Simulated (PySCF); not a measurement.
## [C7H7NO]+: g tensor and hyperfine couplings

C7H7NO (charge +1 and doublet state).
Atom-mapped SMILES: `[H]/[C+:1]=[C:2]/[C:3](=[O:4])[NH:5][CH2:6][C:7]#[C:8][CH3:9]` (hydrogens: H10 on C1; H11 on N5; H12, H13 on C6; H14, H15, H16 on C9)

Geometry (GFN2-xTB, Å), atoms numbered from 1 in this order:
```xyz
16
C7H7NO angstrom
C      4.4156   -0.3533    0.2774
C      3.3681   -0.0175   -0.2068
C      2.1671    0.3852   -0.8744
O      2.0947    0.6730   -2.0483
N      1.0490    0.4286   -0.0783
C     -0.1287    0.9977   -0.6502
C     -1.3493    0.5162   -0.0999
C     -2.3910    0.1077    0.3791
C     -3.6186   -0.3799    0.8908
H      5.3157   -0.6705    0.7245
H      1.0764    0.1543    0.8948
H     -0.1238    2.1041   -0.5937
H     -0.0390    0.8081   -1.7467
H     -3.8625    0.1526    1.8170
H     -3.5525   -1.4446    1.1180
H     -4.4288   -0.1853    0.1853
```

The hyperfine couplings belong to this conformer and change with its torsions.

The calculation used UKS B3LYP, pcH-1 on C H N O, non-relativistic, mean-field spin-orbit, GIAO (PySCF). The structure is a single GFN2-xTB conformer in the gas phase; no vibrational or solvent corrections. The geometry wasn't refined by DFT: couplings that depend on bond lengths, twists or pyramidal angles can differ widely from those at the functional's own minimum, by a factor of two or more for some ions and for spin on atoms past the first row. No stability test was run, so a lower SCF solution isn't excluded.

```
g1, g2, g3                      : 2.00309, 2.00666, 2.00904
g_iso                           : 2.00626
Form of g                       : rhombic: the two nearest values differ by 40 % of g3 − g1
⟨S²⟩                            : 0.7574 (exact 0.7500)
HOMO–LUMO gap, α and β orbitals : 6.53, 1.48 eV
Total energy                    : -400.50911 Eh
Basis functions                 : 295
```

Hyperfine couplings atom by atom, in 10⁻⁴ cm⁻¹; T1 to T3 are the principal values of the dipolar part; ρ(0) is the spin density at the nucleus (1 × 10⁻⁴ cm⁻¹ = 2.998 MHz):

| atom | isotope | a_iso | T1 | T2 | T3 | Mulliken spin population | ρ(0) (bohr⁻³) |
| --- | --- | --- | --- | --- | --- | --- | --- |
| C1 | 13C | 0.3 | -1.8 | -0.1 | 1.9 | 0.00 | 0.0008 |
| C2 | 13C | 7.3 | -1.1 | -0.4 | 1.5 | 0.03 | 0.0195 |
| C3 | 13C | -7.1 | -2.9 | 0.9 | 2.1 | -0.06 | -0.0189 |
| O4 | 17O | -4.9 | -26.0 | 12.3 | 13.7 | 0.23 | 0.0243 |
| N5 | 14N | 2.3 | -4.0 | -4.0 | 8.0 | 0.24 | 0.0212 |
| C6 | 13C | -6.9 | -2.8 | -2.1 | 4.9 | 0.00 | -0.0184 |
| C7 | 13C | -0.5 | -6.4 | -4.3 | 10.7 | 0.16 | -0.0012 |
| C8 | 13C | 3.1 | -8.3 | -7.3 | 15.6 | 0.25 | 0.0083 |
| C9 | 13C | -3.5 | -1.0 | -0.6 | 1.6 | -0.01 | -0.0094 |
| H10 | 1H | 0.0 | -0.5 | 0.0 | 0.5 | 0.00 | 0.0000 |
| H11 | 1H | -6.6 | -4.3 | -1.4 | 5.7 | -0.01 | -0.0045 |
| H12 | 1H | 56.9 | -2.1 | -0.9 | 3.0 | 0.06 | 0.0381 |
| H13 | 1H | 58.5 | -3.1 | -1.1 | 4.2 | 0.05 | 0.0392 |
| H14 | 1H | 29.0 | -1.2 | -0.5 | 1.7 | 0.03 | 0.0195 |
| H15 | 1H | 2.4 | -0.7 | -0.4 | 1.2 | 0.00 | 0.0016 |
| H16 | 1H | 12.5 | -1.0 | -0.5 | 1.5 | 0.01 | 0.0084 |

Largest spin populations (Mulliken): C8 (+0.25), N5 (+0.24), O4 (+0.23) and C7 (+0.16). Four atoms exceed +0.15.

C2, the radical centre as drawn in `[H]/[C+]=[C]/C(=O)NCC#CC`, holds a spin population of +0.03 out of 1.

Axes: g3 points within 14° of the C7–C8 bond.

Under fast tumbling the dipolar parts average out, and these isotropic splittings remain: 2 × 1H (H12/H13, I = 1/2, 3 lines) with 6.16 mT, 3 × 1H (H14/H15/H16, I = 1/2, 4 lines) with 1.56 mT, 1 × 1H (H11, I = 1/2, 2 lines) with 0.71 mT and 1 × 14N (N5, I = 1, 3 lines) with 0.24 mT.

Nuclei that the bonding pattern makes equivalent are averaged, as if the motion that swaps them (rotation, inversion, ring flip) were fast. The three 1H nuclei of mean +43.9 MHz run from 7.3 to 87.1 MHz in the frozen geometry.

The 13C coupling of C2 (21.9 MHz) shows only in satellite lines or after enrichment, since that isotope makes up about 1.07 % of natural carbon.

The 17O coupling of O4 (-14.7 MHz) shows only in satellite lines or after enrichment, since that isotope makes up about 0.038 % of natural oxygen.

β density exceeds α density at some nuclei, such as C3 (-0.0189), C6 (-0.0184) and C9 (-0.0094), spin density in bohr⁻³. In a single determinant that takes different orbitals for the two spins, that is spin polarisation.

Hardware: an Intel Xeon at 2.50 GHz with one thread, shared host with 64 logical CPUs at a one-minute load of 62. Cost: 3.5 min of wall time (grids of density and orbitals included), 0.98 GiB resident at most.
